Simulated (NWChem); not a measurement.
System: AlAsH$_{3}$F$_{3}$; SMILES of its parts [AsH3].[F][Al]([F])[F]

```xyz
8

Al     0.0000     0.0000     1.1703
F     -0.1010     1.6563     1.4109
F      1.4849    -0.7407     1.4109
F     -1.3839    -0.9156     1.4109
As     0.0000     0.0000    -1.4187
H      1.1048     0.7325    -2.1635
H     -1.1868     0.5905    -2.1635
H      0.0820    -1.3230    -2.1635
```
Atoms are numbered in this order, from 1.

All runs: NWChem. Pople sets run with spherical d functions. All runs use the structure optimised with PBE-D3(BJ)/def2-SVP.

Task: Among these, which level gives the highest value of “highest occupied level (eV)”?
A) Hartree-Fock/6-31G*
B) Hartree-Fock/6-311G**
C) Hartree-Fock/3-21G
D) Hartree-Fock/STO-3G

Result: D, Hartree-Fock/STO-3G. Values: Hartree-Fock/6-311G** -12.85; Hartree-Fock/3-21G -12.76; Hartree-Fock/6-31G* -12.73; Hartree-Fock/STO-3G -8.72
